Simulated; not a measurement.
Bk47+, 50 electrons, occupied as [Kr] 4d10 4f4 (the NIST ground configuration).

All-electron calculation, non-relativistic Kohn-Sham, LB94 model potential, spin-polarised, spherical densities, point nucleus; open shells are filled with parallel spins first (spin-orbit coupling, left out, can overturn this in heavy ions); relativity is left out, which matters for an element this heavy. Program: a radial shooting solver on a logarithmic mesh with Libxc functionals.

Energy parts (hartree):
part                   energy
kinetic            27714.5341
electron-nucleus  -61608.7521
Hartree             6587.6572
(The LB94 potential has no energy functional, so no total or exchange-correlation energy is given.)

Orbitals (lengths in bohr, moments of r in powers of bohr; <r^-3> diverges for s and p1/2):
\begin{tabular}{lrrrrrr}
orbital & occ. & eigenvalue (hartree) & <1/r> & <r^4> & <r^-3> & <r> \\ \hline
1s down & 1 & -4207.442 & 96.48 & 2.638e-07 & - & 0.01557 \\
1s up & 1 & -4207.442 & 96.48 & 2.638e-07 & - & 0.01557 \\
2s down & 1 & -802.1683 & 22.94 & 0.00004085 & - & 0.06502 \\
2s up & 1 & -802.1538 & 22.94 & 0.00004085 & - & 0.06502 \\
2p down & 3 & -780.2428 & 23.00 & 0.00002521 & 33340 & 0.05478 \\
2p up & 3 & -780.2325 & 23.00 & 0.00002521 & 33340 & 0.05478 \\
3s up & 1 & -262.0306 & 9.152 & 0.001242 & - & 0.1599 \\
3s down & 1 & -261.9335 & 9.160 & 0.001238 & - & 0.1598 \\
3p up & 3 & -251.3113 & 9.121 & 0.001067 & 7759 & 0.1514 \\
3p down & 3 & -251.2354 & 9.127 & 0.001064 & 7771 & 0.1513 \\
3d up & 5 & -231.2985 & 9.061 & 0.0006694 & 1416 & 0.1309 \\
3d down & 5 & -231.2673 & 9.066 & 0.0006669 & 1418 & 0.1308 \\
4s up & 1 & -116.3835 & 4.440 & 0.01873 & - & 0.3222 \\
4s down & 1 & -116.0662 & 4.431 & 0.01881 & - & 0.3225 \\
4p up & 3 & -111.3408 & 4.390 & 0.01837 & 2365 & 0.3182 \\
4p down & 3 & -111.0169 & 4.381 & 0.01846 & 2354 & 0.3186 \\
4d up & 5 & -102.1138 & 4.292 & 0.01689 & 415.0 & 0.3066 \\
4d down & 5 & -101.7767 & 4.286 & 0.01698 & 413.6 & 0.3070 \\
4f up & 4 & -90.09705 & 4.136 & 0.01230 & 117.4 & 0.2787 \\
4f down & 0 & -89.77395 & 4.137 & 0.01235 & 117.6 & 0.2788 \\
\end{tabular}

The highest occupied level is 4f up at -2451.7 eV. Summed over all electrons, <r^2> = 2.795 bohr^2, which gives a Langevin (diamagnetic) susceptibility term of -2.21 x 10^-6 cm^3/mol. Spin moment in Bohr magnetons: 4. The spin density at the nucleus is -1.05 e/bohr^3 (1s 0.04, 2s 0.70, 3s -13.20, 4s 11.41). The density falls to 0.001 e/bohr^3 at r = 0.90 bohr.

Time and hardware: the run behind this needed 0.2 s of wall time on one thread (processor not recorded).
